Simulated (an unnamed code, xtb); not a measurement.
**CH3F4OTa: which of two structures lies lower**

Structure X: a singlet given by its coordinates. Structure Y: a singlet given by its coordinates. Both are isolated molecules in the gas phase, relaxed with PBE0-D4/def2-SVP.

X (Å):

```json
{"atom": "C", "x (Å)": "1.3091", "y (Å)": "2.0415", "z (Å)": "-1.6080"}
{"atom": "F", "x (Å)": "0.1625", "y (Å)": "-1.2396", "z (Å)": "-0.0697"}
{"atom": "F", "x (Å)": "-1.7505", "y (Å)": "-0.0712", "z (Å)": "-2.3996"}
{"atom": "F", "x (Å)": "-2.4529", "y (Å)": "-1.1411", "z (Å)": "-0.1158"}
{"atom": "F", "x (Å)": "-1.7492", "y (Å)": "1.2975", "z (Å)": "0.5285"}
{"atom": "O", "x (Å)": "0.2941", "y (Å)": "1.1856", "z (Å)": "-1.2047"}
{"atom": "Ta", "x (Å)": "-1.0716", "y (Å)": "0.0298", "z (Å)": "-0.6631"}
{"atom": "H", "x (Å)": "2.2922", "y (Å)": "1.5898", "z (Å)": "-1.3980"}
{"atom": "H", "x (Å)": "1.2354", "y (Å)": "2.9989", "z (Å)": "-1.0672"}
{"atom": "H", "x (Å)": "1.2324", "y (Å)": "2.2379", "z (Å)": "-2.6897"}
```

Close contacts (Å): C1–O6 1.39, F2–Ta7 1.87, F3–Ta7 1.87, F4–Ta7 1.89, F5–Ta7 1.87, O6–Ta7 1.87, C1–H8 1.10, C1–H9 1.10, C1–H10 1.10.

Y (Å):

```
atom    x (Å)    y (Å)    z (Å)
   C   0.5176  -1.6675   0.1038
   F  -2.0692   1.4691  -0.2187
   F  -0.0685   2.1733  -1.6618
   F  -0.6153   2.0776   1.8067
   F   1.5015   2.2319   0.3665
   O   0.1783  -0.3108   0.0873
  Ta  -0.2045   1.4769   0.0762
   H   1.6033  -1.7738   0.2466
   H  -0.0100  -2.1691   0.9281
   H   0.2278  -2.1310  -0.8506
```

Close contacts (Å): C1–O6 1.40, F2–Ta7 1.89, F3–Ta7 1.88, F4–Ta7 1.88, F5–Ta7 1.89, O6–Ta7 1.83, C1–H8 1.10, C1–H9 1.10, C1–H10 1.10.

Question: Estimate E(Y) − E(X) at the level CCSD(T)/def2-SVP + ΔMP2/def2-TZVPP.

Answer: CCSD(T)/def2-SVP + ΔMP2/def2-TZVPP gives E(Y) − E(X) = −0.67 kcal/mol, slightly favouring structure Y, which is too small a margin to settle the true order.

The same difference at several levels:

```
                             level          geometry  E(Y) − E(X) (kcal/mol)  departure from the last row (kcal/mol)  job, with rough time for the two
                  PBE0-D4/def2-SVP  PBE0-D4/def2-SVP                     −0.24                                   +0.44                optimisation, 66 s
                       HF/def2-SVP  PBE0-D4/def2-SVP                     −2.76                                   −2.09           part of the CCSD(T) run
                      MP2/def2-SVP  PBE0-D4/def2-SVP                     −1.29                                   −0.62           part of the CCSD(T) run
                  CCSD(T)/def2-SVP  PBE0-D4/def2-SVP                     −1.15                                   −0.48                      single point
CCSD(T)/def2-SVP + ΔMP2/def2-TZVPP  PBE0-D4/def2-SVP                     −0.67                                                       single point, 3 min
```

The largest departure from CCSD(T)/def2-SVP + ΔMP2/def2-TZVPP is that of HF/def2-SVP, 2.09 kcal/mol. Levels run at GFN2-xTB geometries aren't shown. The last row adds to CCSD(T) the change of the MP2 difference between the two basis sets, here +0.48 kcal/mol.

With thermal terms from frequencies at re-optimised GFN2-xTB minima (ideal gas, soft modes damped towards free rotors, one conformer each, 298.15 K, 1 atm): the zero-point term adds −0.23 kcal/mol; ΔH is −0.74 and ΔG −1.85 kcal/mol.

The correlated steps freeze 6 core orbitals. Atoms past krypton carry core potentials in the def2 sets and no spin–orbit term is included. Programs: unnamed code, xtb 6.7.1; the last row on 2 threads of Arm Neoverse V2 on a shared host.
